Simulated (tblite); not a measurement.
Parent: `[CH3:1][SiH2:2][C@@H:3]([F:4])[Cl:5]` with C1–Si2–C3–F4 -59°, C2H6ClFSi.

Structures optimised with GFN2-xTB, isolated species. One conformer each, not checked by frequencies here.

```json
{"coordinate of the parent": "C1–Si2", "value": "1.890 Å"}
{"coordinate of the parent": "Si2–C3", "value": "1.937 Å"}
{"coordinate of the parent": "C3–F4", "value": "1.367 Å"}
{"coordinate of the parent": "C3–Cl5", "value": "1.785 Å"}
{"coordinate of the parent": "C1–Si2–C3", "value": "106.9°"}
{"coordinate of the parent": "Si2–C3–F4", "value": "110.7°"}
{"coordinate of the parent": "Si2–C3–Cl5", "value": "109.7°"}
{"coordinate of the parent": "F4–C3–Cl5", "value": "108.0°"}
```

**Question.** How does the shared frame change in `[F:1][CH:2]([F:3])[CH2:4][SiH2:5][C@H:6]([F:7])[Cl:8]` with F1–C2–C4–Si5 -55°, C2–C4–Si5–C6 76°, C4–Si5–C6–F7 180°, C3H6ClF3Si? Atoms pair as C1 = C4, Si2 = Si5, C3 = C6, F4 = F7, Cl5 = Cl8 (parent first).

**Answer.** 
```json
{"parent": "C1–Si2", "relative": "C4–Si5", "value in the relative": "1.914 Å", "change": "+0.024"}
{"parent": "Si2–C3", "relative": "Si5–C6", "value in the relative": "1.933 Å", "change": "-0.004"}
{"parent": "C3–F4", "relative": "C6–F7", "value in the relative": "1.365 Å", "change": "-0.002"}
{"parent": "C3–Cl5", "relative": "C6–Cl8", "value in the relative": "1.788 Å", "change": "+0.003"}
{"parent": "C1–Si2–C3", "relative": "C4–Si5–C6", "value in the relative": "106.4°", "change": "-0.5"}
{"parent": "Si2–C3–F4", "relative": "Si5–C6–F7", "value in the relative": "110.5°", "change": "-0.2"}
{"parent": "Si2–C3–Cl5", "relative": "Si5–C6–Cl8", "value in the relative": "107.8°", "change": "-1.9"}
{"parent": "F4–C3–Cl5", "relative": "F7–C6–Cl8", "value in the relative": "107.9°", "change": "-0.1"}
```

Of the parent's bonds, C1–Si2 changes most (+0.024 Å). Bonds of the relative outside the shared frame: F1–C2 1.359, C2–F3 1.358, C2–C4 1.511 Å. Point group C1 → C1.

**Question.** How does the shared frame change in `[F:1][C@@H:2]([Cl:3])[SiH2:4][CH2:5][C:6]([Cl:7])([Cl:8])[Cl:9]` with F1–C2–Si4–C5 -58°, C2–Si4–C5–C6 -159°, C3H5Cl4FSi? Atoms pair as C1 = C5, Si2 = Si4, C3 = C2, F4 = F1, Cl5 = Cl3 (parent first).

**Answer.** 
```json
{"parent": "C1–Si2", "relative": "C5–Si4", "value in the relative": "1.910 Å", "change": "+0.020"}
{"parent": "Si2–C3", "relative": "Si4–C2", "value in the relative": "1.933 Å", "change": "-0.004"}
{"parent": "C3–F4", "relative": "C2–F1", "value in the relative": "1.364 Å", "change": "-0.003"}
{"parent": "C3–Cl5", "relative": "C2–Cl3", "value in the relative": "1.785 Å", "change": "0.000"}
{"parent": "C1–Si2–C3", "relative": "C5–Si4–C2", "value in the relative": "104.5°", "change": "-2.4"}
{"parent": "Si2–C3–F4", "relative": "Si4–C2–F1", "value in the relative": "111.0°", "change": "+0.3"}
{"parent": "Si2–C3–Cl5", "relative": "Si4–C2–Cl3", "value in the relative": "108.5°", "change": "-1.2"}
{"parent": "F4–C3–Cl5", "relative": "F1–C2–Cl3", "value in the relative": "108.4°", "change": "+0.4"}
```

Of the parent's bonds, C1–Si2 changes most (+0.020 Å). Bonds of the relative outside the shared frame: C5–C6 1.501, C6–Cl7 1.784, C6–Cl8 1.776, C6–Cl9 1.778 Å. Point group C1 → C1.

The numbers are calculated, not measured.

Time and hardware: 3 timed runs behind this (GFN2-xTB geometry optimisation; inputs of 11 to 14 atoms) took 0.33 to 1.4 s of wall time each, on one thread of various Arm Neoverse processors. The hosts were shared with other jobs.
